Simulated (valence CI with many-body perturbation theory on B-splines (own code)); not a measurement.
## Hyperfine factors and g values of Ds88+

Method: valence CI with perturbative core correlation (CI+MBPT): four valence electrons over a frozen Dirac-Fock core [Ar], a basis of 7 s, 7 p, 8 d, 6 f, 4 g, 1 h functions for each j, with the one-electron correlation potential Σ1, the two-electron term Σ2, the three-electron term Σ3, Breit, model QED; selected CI, second order for the rest, scaled by the run's own slope (own B-spline code, finite nucleus).

The last digits are not significant, and no measured levels were compared; by estimate large intervals hold to a few tenths of a per cent, small ones and those within an open d or f shell to about a per cent. Excitations out of the core, of the other parity, are not computed and may begin above about 416 eV (a cautious bound); beyond it only levels of the ground parity were kept, without lifetimes. Only levels of the ground parity were solved; by the run's estimate the other parity begins above the list, which can be wrong where configurations are misplaced.

A/g_I is the dipole constant over the nuclear g factor μ/I (μ in nuclear magnetons, uniformly magnetised nucleus), B/Q the quadrupole constant per barn. Both hold the static response of the core; the bare values leave it out. Large factors of s and p1/2 electrons are usually good to 5 to 10 %; those of open d and f shells near neutrality can be off by tens of per cent, and small factors of p3/2, d and f electrons come from cancelling terms and can be off by a factor of two or in sign, in half-filled shells by more. B is blank for J = 1/2, where it vanishes, and for nearly pure S terms. Energies count from the lowest level. Levels with J = 0 are left out.

Levels are named by their leading jj configuration (3d3/2^4 stands for four electrons in 3d with j = 3/2), which in mixed levels can hold well under half, so a name can repeat and another be missing.

```tsv
Level	E (Ry)	g	A/g_I (MHz)	A/g_I bare	B/Q (MHz/b)	B/Q bare
(3d3/2^3 3d5/2) J=1	33.049	1.474	-64600	-57500	65400	64500
(3d3/2^3 3d5/2) J=4	34.169	1.025	270000	273000	-14500	-17800
(3d3/2^3 3d5/2) J=2	34.962	1.141	182000	187000	340000	340000
(3d3/2^3 3d5/2) J=3	35.288	1.061	244000	248000	266000	264000
```

Run time: the calculation behind this took 15 s on one thread of Intel Xeon at 2.3 GHz. The host was shared with other jobs.
